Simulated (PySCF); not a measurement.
PySCF input for GeH2, SMILES [GeH2] (connectivity only; charge and spin as stated), neutral, multiplicity 1, B3LYP/def2-TZVPD. Coordinates come from a B3LYP-D3(BJ)/def2-TZVPD optimisation. The isomer is the one that the SMILES or the coordinates give; other isomers of the formula were not compared.

```python
import numpy as np
from pyscf import gto, scf, dft, lo
from pyscf.data import radii
from pyscf.prop.polarizability import rks as pol

mol = gto.M(
    atom='''
    Ge    0.00000000    0.00000000    0.06608095
    H     0.00000000    1.13804295   -1.05729523
    H     0.00000000   -1.13804298   -1.05729520
    ''',
    basis='def2-TZVPD',
    charge=0,
    spin=0,
    symmetry=True,
    max_memory=1600,
    verbose=4,
)
mf = dft.RKS(mol, xc='b3lyp').density_fit(auxbasis='def2-universal-jkfit')
mf.grids.level = 3
mf.conv_tol = 1e-10
mf.max_cycle = 100
mf.kernel()
mf.analyze()

# [left out here: the lines that compute and print the populations, bond orders and multipoles]
```

Log of the run:

```
PySCF version 2.14.0

[INPUT] verbose = 4
[INPUT] num. atoms = 3
[INPUT] num. electrons = 34
[INPUT] charge = 0
[INPUT] spin (= nelec alpha-beta = 2S) = 0
[INPUT] symmetry True subgroup None
[INPUT] Mole.unit = angstrom
[INPUT] Symbol           X                Y                Z      unit          X                Y                Z       unit  Magmom
[INPUT]  1 Ge     0.000000000000   0.000000000000   0.066080950000 AA    0.000000000000   0.000000000000   0.124874897551 Bohr   0.0
[INPUT]  2 H      0.000000000000   1.138042950000  -1.057295230000 AA    0.000000000000   2.150589493492  -1.997998417509 Bohr   0.0
[INPUT]  3 H      0.000000000000  -1.138042980000  -1.057295200000 AA    0.000000000000  -2.150589550184  -1.997998360817 Bohr   0.0

nuclear repulsion = 21.4115167701575
point group symmetry = C2v
symmetry origin: [ 0.0000000e+00 -1.6674054e-09 -1.6674054e-09]
symmetry axis x: [-1. -0. -0.]
symmetry axis y: [ 0.0000000e+00  1.0000000e+00 -1.1277456e-08]
symmetry axis z: [0.0000000e+00 1.1277456e-08 1.0000000e+00]
num. orbitals of irrep A1 = 31
num. orbitals of irrep A2 = 8
num. orbitals of irrep B1 = 14
num. orbitals of irrep B2 = 19
number of shells = 28
number of NR pGTOs = 128
number of NR cGTOs = 72
basis = def2-TZVPD
ecp = {}


******** <class 'pyscf.df.df_jk.DFSymAdaptedRKS'> ********
method = DFSymAdaptedRKS
initial guess = minao
damping factor = 0
level_shift factor = 0
DIIS = <class 'pyscf.scf.diis.CDIIS'>
diis_start_cycle = 1
diis_space = 8
diis_damp = 0
SCF conv_tol = 1e-10
SCF conv_tol_grad = None
SCF max_cycles = 100
direct_scf = False
XC library pyscf.dft.libxc version 7.1.2
    S. Lehtola, C. Steigemann, M. J. T. Oliveira, and M. A. L. Marques,  SoftwareX 7, 1–5 (2018)
XC functionals = b3lyp
    P. J. Stephens, F. J. Devlin, C. F. Chabalowski, and M. J. Frisch,  J. Phys. Chem. 98, 11623 (1994)
radial grids:
    Treutler-Ahlrichs [JCP 102, 346 (1995); DOI:10.1063/1.469408] (M4) radial grids

becke partition: Becke, JCP 88, 2547 (1988); DOI:10.1063/1.454033
pruning grids: <function nwchem_prune>
grids dens level: 3
symmetrized grids: True
atomic radii adjust function: <function treutler_atomic_radii_adjust>
small_rho_cutoff = 0
Freeze 0 electrons in irreps []
    34 free electrons in irreps A1 A2 B1 B2
Set gradient conv threshold to 1e-05
Initial guess from minao.
tot grids = 40256
******** <class 'pyscf.df.df.DF'> ********
auxbasis = def2-universal-jkfit
init E= -2077.41789441601
HOMO (A1) = -0.234036012142965  LUMO (B1) = -0.127778913250145  gap/eV = 2.89140
cycle= 1 E= -2078.16631392287  delta_E= -0.748  |g|= 0.643  |ddm|= 1.35
HOMO (A1) = -0.264914318449362  LUMO (B1) = -0.144519510770889  gap/eV = 3.27611
cycle= 2 E= -2078.15607418012  delta_E= 0.0102  |g|= 0.757  |ddm|= 0.741
HOMO (A1) = -0.2461002793066  LUMO (B1) = -0.121455102073296  gap/eV = 3.39177
cycle= 3 E= -2078.19726406697  delta_E= -0.0412  |g|= 0.01  |ddm|= 0.359
HOMO (A1) = -0.24889021244809  LUMO (B1) = -0.122009075559805  gap/eV = 3.45261
cycle= 4 E= -2078.19728537724  delta_E= -2.13e-05  |g|= 0.00258  |ddm|= 0.0147
HOMO (A1) = -0.249053745423649  LUMO (B1) = -0.122242824202128  gap/eV = 3.45070
cycle= 5 E= -2078.19728818075  delta_E= -2.8e-06  |g|= 0.000785  |ddm|= 0.00453
HOMO (A1) = -0.248906287305062  LUMO (B1) = -0.122136586167253  gap/eV = 3.44958
cycle= 6 E= -2078.19728842452  delta_E= -2.44e-07  |g|= 3.69e-05  |ddm|= 0.000974
HOMO (A1) = -0.248900187850865  LUMO (B1) = -0.122132195263631  gap/eV = 3.44953
cycle= 7 E= -2078.19728842482  delta_E= -2.98e-10  |g|= 7e-06  |ddm|= 7.56e-05
HOMO (A1) = -0.248902184247652  LUMO (B1) = -0.122134339351766  gap/eV = 3.44953
cycle= 8 E= -2078.19728842483  delta_E= -1.05e-11  |g|= 1.3e-06  |ddm|= 1.26e-05
HOMO (A1) = -0.24890193079682  LUMO (B1) = -0.12213402746675  gap/eV = 3.44953
Extra cycle  E= -2078.19728842483  delta_E= 1.82e-12  |g|= 1.43e-06  |ddm|= 2.37e-06
converged SCF energy = -2078.19728842483
**** SCF Summaries ****
Total Energy =                       -2078.197288424827093
Nuclear Repulsion Energy =              21.411516770157494
One-electron Energy =                -2938.057156480605954
Two-electron Energy =                  838.448351285621129
Two-electron Coulomb Energy =          918.218969418923621
DFT Exchange-Correlation Energy =      -79.770618133302492
HOMO-LUMO gap [eV] =                     3.449530352460588
Wave-function symmetry = A1
occupancy for each irrep:     A1   A2   B1   B2
                               9    1    3    4
**** MO energy ****
MO #1 (A1 #1), energy= -398.74958766344 occ= 2
MO #2 (A1 #2), energy= -49.7908077492486 occ= 2
MO #3 (B1 #1), energy= -44.3143352699639 occ= 2
MO #4 (B2 #1), energy= -44.3104248041645 occ= 2
MO #5 (A1 #3), energy= -44.3095517854224 occ= 2
MO #6 (A1 #4), energy= -6.22249386486419 occ= 2
MO #7 (B1 #2), energy= -4.4021636436013 occ= 2
MO #8 (B2 #2), energy= -4.39002102666199 occ= 2
MO #9 (A1 #5), energy= -4.38705558343108 occ= 2
MO #10 (A1 #6), energy= -1.22256623277712 occ= 2
MO #11 (A2 #1), energy= -1.21921534128419 occ= 2
MO #12 (B1 #3), energy= -1.21672693938217 occ= 2
MO #13 (B2 #3), energy= -1.20899577195098 occ= 2
MO #14 (A1 #7), energy= -1.20652865034165 occ= 2
MO #15 (A1 #8), energy= -0.520866033043751 occ= 2
MO #16 (B2 #4), energy= -0.316449179028375 occ= 2
MO #17 (A1 #9), energy= -0.24890193079682 occ= 2
MO #18 (B1 #4), energy= -0.12213402746675 occ= 0
MO #19 (A1 #10), energy= 0.00854283748707108 occ= 0
MO #20 (B2 #5), energy= 0.0205891321402518 occ= 0
MO #21 (A1 #11), energy= 0.0671321890350018 occ= 0
MO #22 (A1 #12), energy= 0.0832751472038105 occ= 0
MO #23 (A2 #2), energy= 0.0842965749350739 occ= 0
MO #24 (B1 #5), energy= 0.0849306048693368 occ= 0
MO #25 (B2 #6), energy= 0.112495849272712 occ= 0
MO #26 (A1 #13), energy= 0.133741253743275 occ= 0
MO #27 (B2 #7), energy= 0.166562494488722 occ= 0
MO #28 (A1 #14), energy= 0.17431415931796 occ= 0
MO #29 (B1 #6), energy= 0.214066257785118 occ= 0
MO #30 (A1 #15), energy= 0.234041008873008 occ= 0
MO #31 (A2 #3), energy= 0.239314520339226 occ= 0
MO #32 (B2 #8), energy= 0.252962141274632 occ= 0
MO #33 (B1 #7), energy= 0.315816609913528 occ= 0
MO #34 (A1 #16), energy= 0.326358593404225 occ= 0
MO #35 (A2 #4), energy= 0.327617515771815 occ= 0
MO #36 (A1 #17), energy= 0.332325143866945 occ= 0
MO #37 (B1 #8), energy= 0.382118125246545 occ= 0
MO #38 (B2 #9), energy= 0.416019792945394 occ= 0
MO #39 (A1 #18), energy= 0.440740151373001 occ= 0
MO #40 (B2 #10), energy= 0.476422074760677 occ= 0
MO #41 (A1 #19), energy= 0.537722210540792 occ= 0
MO #42 (B2 #11), energy= 0.592144946413764 occ= 0
MO #43 (A1 #20), energy= 0.640810218597401 occ= 0
MO #44 (A2 #5), energy= 0.988445794020716 occ= 0
MO #45 (A1 #21), energy= 0.994318721717273 occ= 0
MO #46 (B1 #9), energy= 0.995626376017875 occ= 0
MO #47 (A1 #22), energy= 1.03121437289145 occ= 0
MO #48 (B1 #10), energy= 1.03558902349997 occ= 0
MO #49 (B2 #12), energy= 1.04205315185997 occ= 0
MO #50 (A2 #6), energy= 1.06602387096147 occ= 0
MO #51 (B1 #11), energy= 1.06716192543522 occ= 0
MO #52 (A1 #23), energy= 1.09721705173344 occ= 0
MO #53 (B2 #13), energy= 1.1236719616312 occ= 0
MO #54 (A1 #24), energy= 1.1989592265502 occ= 0
MO #55 (B2 #14), energy= 1.22834061236157 occ= 0
MO #56 (B2 #15), energy= 1.7295790525274 occ= 0
MO #57 (B1 #12), energy= 1.78860770851892 occ= 0
MO #58 (A2 #7), energy= 1.85929975514759 occ= 0
MO #59 (A1 #25), energy= 1.95852218056938 occ= 0
MO #60 (A1 #26), energy= 2.25325835736987 occ= 0
MO #61 (B2 #16), energy= 2.42003045057035 occ= 0
MO #62 (A1 #27), energy= 2.57590107569831 occ= 0
MO #63 (B2 #17), energy= 2.65936657766701 occ= 0
MO #64 (A2 #8), energy= 2.71365504766822 occ= 0
MO #65 (B1 #13), energy= 2.71628880845943 occ= 0
MO #66 (A1 #28), energy= 2.75221631854627 occ= 0
MO #67 (A1 #29), energy= 2.80894927173083 occ= 0
MO #68 (B2 #18), energy= 2.91122698143765 occ= 0
MO #69 (B1 #14), energy= 3.70269076722932 occ= 0
MO #70 (A1 #30), energy= 4.04834077893813 occ= 0
MO #71 (B2 #19), energy= 4.29578876034051 occ= 0
MO #72 (A1 #31), energy= 5.3468902666705 occ= 0
 ** Mulliken pop on meta-lowdin orthogonal AOs  **
 ** Mulliken pop  **
pop of  0 Ge 1s           1.99998
pop of  0 Ge 2s           1.99969
pop of  0 Ge 3s           1.99893
pop of  0 Ge 4s           1.74237
pop of  0 Ge 5s           0.00455
pop of  0 Ge 6s           0.00087
pop of  0 Ge 7s           0.00025
pop of  0 Ge 2px          1.99995
pop of  0 Ge 2py          1.99995
pop of  0 Ge 2pz          1.99995
pop of  0 Ge 3px          1.99975
pop of  0 Ge 3py          1.99983
pop of  0 Ge 3pz          1.99985
pop of  0 Ge 4px          0.00013
pop of  0 Ge 4py          0.84960
pop of  0 Ge 4pz          1.21404
pop of  0 Ge 5px          0.00011
pop of  0 Ge 5py          0.00517
pop of  0 Ge 5pz          0.00201
pop of  0 Ge 6px          0.00008
pop of  0 Ge 6py          0.00007
pop of  0 Ge 6pz          0.00029
pop of  0 Ge 3dxy         1.99958
pop of  0 Ge 3dyz         1.99916
pop of  0 Ge 3dz^2        1.99956
pop of  0 Ge 3dxz         1.99958
pop of  0 Ge 3dx2-y2      1.99943
pop of  0 Ge 4dxy         0.00027
pop of  0 Ge 4dyz         0.00556
pop of  0 Ge 4dz^2        0.00218
pop of  0 Ge 4dxz         0.00026
pop of  0 Ge 4dx2-y2      0.00216
pop of  0 Ge 5dxy         0.00009
pop of  0 Ge 5dyz         0.00222
pop of  0 Ge 5dz^2        0.00180
pop of  0 Ge 5dxz         0.00010
pop of  0 Ge 5dx2-y2      0.00156
pop of  0 Ge 6dxy         0.00002
pop of  0 Ge 6dyz         0.00013
pop of  0 Ge 6dz^2        0.00011
pop of  0 Ge 6dxz         0.00001
pop of  0 Ge 6dx2-y2      0.00012
pop of  0 Ge 7dxy         0.00001
pop of  0 Ge 7dyz         0.00010
pop of  0 Ge 7dz^2        0.00006
pop of  0 Ge 7dxz         0.00001
pop of  0 Ge 7dx2-y2      0.00018
pop of  0 Ge 4f-3         0.00000
pop of  0 Ge 4f-2         0.00001
pop of  0 Ge 4f-1         0.00001
pop of  0 Ge 4f+0         0.00008
pop of  0 Ge 4f+1         0.00001
pop of  0 Ge 4f+2         0.00053
pop of  0 Ge 4f+3         0.00000
pop of  1 H 1s            1.07800
pop of  1 H 2s            0.00226
pop of  1 H 3s            0.00064
pop of  1 H 2px           0.00002
pop of  1 H 2py           0.00063
pop of  1 H 2pz           0.00103
pop of  1 H 3px           0.00000
pop of  1 H 3py           0.00041
pop of  1 H 3pz           0.00086
pop of  2 H 1s            1.07800
pop of  2 H 2s            0.00226
pop of  2 H 3s            0.00064
pop of  2 H 2px           0.00002
pop of  2 H 2py           0.00063
pop of  2 H 2pz           0.00103
pop of  2 H 3px           0.00000
pop of  2 H 3py           0.00041
pop of  2 H 3pz           0.00086
 [note: PySCF takes these on meta-Lowdin orbitals]
 ** Mulliken atomic charges  **
charge of    0Ge =      0.16771
charge of    1H =     -0.08386
charge of    2H =     -0.08386
Dipole moment(X, Y, Z, Debye):  0.00000,  0.00000,  0.28117
Mulliken charges [ 0.0438 -0.0219 -0.0219] spin [0. 0. 0.]
lowdin charges [ 0.5885 -0.2943 -0.2943] spin [0. 0. 0.]
meta_lowdin charges [ 0.1677 -0.0839 -0.0839] spin [0. 0. 0.]
IAO charges [ 0.2152 -0.1076 -0.1076] spin [0. 0. 0.]
bond order Ge1-H2: Mayer 1.032, Wiberg (Lowdin) 1.307
bond order Ge1-H3: Mayer 1.032, Wiberg (Lowdin) 1.307
bond order H2-H3: Mayer -0.012, Wiberg (Lowdin) 0.224
dipole / D [0.     0.     0.2812] traceless quadrupole (Buckingham) / D A [[ 5.2876  0.      0.    ]
 [ 0.     -1.4266  0.    ]
 [ 0.      0.     -3.861 ]]
ESP charges [ 0.1289 -0.0644 -0.0644]
Isotropic polarizability 38.1118431498
Polarizability anisotropy 12.1118088578
```

The calculation finished and met its thresholds.

Cost: around 4 core-seconds (rough).
